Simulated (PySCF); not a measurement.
C4H4BN, SMILES C#CB1C=NC1.

Coordinates come from a PBE-D3(BJ)/def2-SVP optimisation. This is a generated structure with no PubChem entry under its InChIKey; it may be hypothetical.

Computed with PBE-D3(BJ)/def2-SVP (PySCF).

No scaling factor is applied to the harmonic values.

```tsv
mode	ν (cm⁻¹)	IR (km/mol)	moving atoms (share of kinetic energy)
1	133	9.1	N 36 %, C 33 %, B 19 %, H 12 %
2	154	1.4	C 62 %, H 23 %, B 13 %
3	280	27.8	C 66 %, N 21 %, H 11 %
4	446	4.0	C 67 %, H 24 %
5	481	9.0	C 57 %, H 26 %, B 9 %
6	595	5.3	C 43 %, B 41 %, H 12 %
7	644	39.8	H 76 %, C 24 %
8	722	74.1	C 31 %, N 31 %, H 30 %, B 8 %
9	734	24.2	H 74 %, C 26 %
10	774	9.0	C 35 %, H 34 %, N 16 %, B 15 %
11	883	18.1	H 71 %, C 24 %
12	903	9.1	C 45 %, H 36 %, B 11 %
13	993	14.8	B 46 %, H 28 %, C 23 %
14	1052	18.5	H 75 %, C 15 %
15	1112	3.4	H 70 %, C 19 %
16	1163	53.5	H 45 %, B 24 %, C 20 %, N 11 %
17	1304	74.8	B 41 %, C 32 %, H 26 %
18	1392	4.5	H 83 %, C 14 %
19	1496	6.6	C 47 %, N 42 %, H 9 %
20	2099	53.7	C 89 %, H 9 %
21	3022	15.6	H 95 %
22	3097	1.7	H 90 %, C 10 %
23	3101	14.9	H 91 %, C 9 %
24	3393	55.0	H 86 %, C 14 %
```
